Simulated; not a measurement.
Cartesian coordinates in Å:
```
C -1.1405 -0.6196 0.6883
Se -1.0710 0.1377 -1.1259
In 1.2950 0.8329 -1.0999
F 2.0055 0.3283 0.6630
H -1.8949 -0.0711 1.2477
H -1.4223 -1.6663 0.5999
H -0.1707 -0.5286 1.1720
H 2.3990 1.5867 -2.1452
```

Charge 0, multiplicity 1. In takes the def2 core potential.

Task: List the ωB97M-V/def2-TZVPP orbital energies in eV (the Gaussian-basis code of the program). (Estimate.)

Result: The calculation gave: Occupied: -12368.12, -1588.41, -1423.17, -1423.14, -1423.10, -675.51, -282.15, -217.84, -160.78, -160.68, -160.54, -131.84, -88.29, -88.04, -88.01, -60.68, -60.66, -60.54, -60.47, -60.45, -33.36, -24.91, -24.62, -24.58, -24.56, -24.48, -23.57, -20.11, -15.09, -14.47, -14.44, -12.73, -12.71, -12.50, -11.63, -10.15, -9.08. Lowest empty: 0.02, 0.49, 0.93, 1.98, 2.59, 2.72, 3.59, 4.15.

Wall-clock times of runs on this molecule (8 atoms): B97M-V/def2-TZVPP single point, 10 s; wB97M-V/def2-TZVPP single point, 14 s. They ran on 4 threads of Arm Neoverse V1. The hosts were shared, and the program was a development build.
